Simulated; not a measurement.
The same ligand exchange along the group O, S, Te.

Gas-phase electronic energies from the program, PBE0-D4/def2-TZVP geometries. CBS: MP2 limit from def2 TZ/QZ plus the TZ coupled-cluster correction, frozen cores. This one scheme is used for every species. DFT in def2-TZVPP. Elements past krypton have def2 core potentials. For As, Te outer-core shells are correlated without core-valence functions, which leaves a few kJ/mol of doubt a bond. Scalar relativity is left out up to krypton. One conformer a species, not always the lowest.

```json
{"reaction": "`[CH3][AlH][O][SiH3]` + `[AsH3]` → `[SiH3][AsH2]` + `[CH3][AlH][OH]`", "CCSD(T)/CBS(def2) (kJ/mol)": "?"}
{"reaction": "`[CH3][AlH][S][SiH3]` + `[AsH3]` → `[SiH3][AsH2]` + `[CH3][AlH][SH]`", "CCSD(T)/CBS(def2) (kJ/mol)": "31"}
{"reaction": "`[CH3][AlH][Te][SiH3]` + `[AsH3]` → `[SiH3][AsH2]` + `[CH3][AlH][TeH]`", "CCSD(T)/CBS(def2) (kJ/mol)": "35"}
```

Problem. Fill in the missing values. (Estimate.)

Solution. The program gave: `[CH3][AlH][O][SiH3]` + `[AsH3]` → `[SiH3][AsH2]` + `[CH3][AlH][OH]`: +77.2 kJ/mol.

Largest T1 diagnostic: 0.011, for `[CH3][AlH][OH]`.

Wall-clock times of runs on species here (4 to 11 atoms): PBE0-D4/def2-TZVPP single point (8 runs), 0.35 to 6 s each; PBE0-D4/def2-TZVP vibrational analysis (6 runs), 4.7 s to 3.6 min each. They ran on 2 to 4 threads of various Arm Neoverse and Intel Xeon processors (where recorded). Some hosts were shared, so the times are rough. The program was a development build.
